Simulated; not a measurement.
Program: an electronic-structure code. Geometries: PBE0-D4/def2-TZVP. ΔE: electronic, gas phase. CCSD(T)/CBS adds triple-zeta CCSD(T) − MP2 to the extrapolated MP2 energy (def2 sets, frozen cores). One conformer a species, not always the lowest. Close contacts that the SMILES don't draw, and that count in the energies: Al···F 2.02 Å in `FC[SiH2][AlH][Cl]`.

Consider the redistribution: `O[SiH2]OP` + `FC[SiH2][AlH][Cl]` → `P[SiH2][AlH][Cl]` + `O[SiH2]OCF`.

| level | ΔE (kJ/mol) |
| --- | --- |
| CCSD(T)/def2-TZVPP | 9.7 |
| MP2/CBS(def2) | 16.8 |

Question: What does CCSD(T)/CBS give? (An estimate is asked.)

Answer: The calculation gave: +14.6 kJ/mol. The listed levels differ from it by -4.9, 2.2 kJ/mol.

Largest T1 diagnostic among the species: 0.013.

CCSD(T)/CBS has its own doubt, a few kJ/mol and more with outer-core shells, so smaller differences from it don't rank the levels.

Wall times of runs on species here: CCSD(T)/def2-TZVPP single point (4 runs), 38 s to 3.5 min each. They ran on 2 to 4 threads of various AMD EPYC and Arm Neoverse processors. Shared hosts; development build.
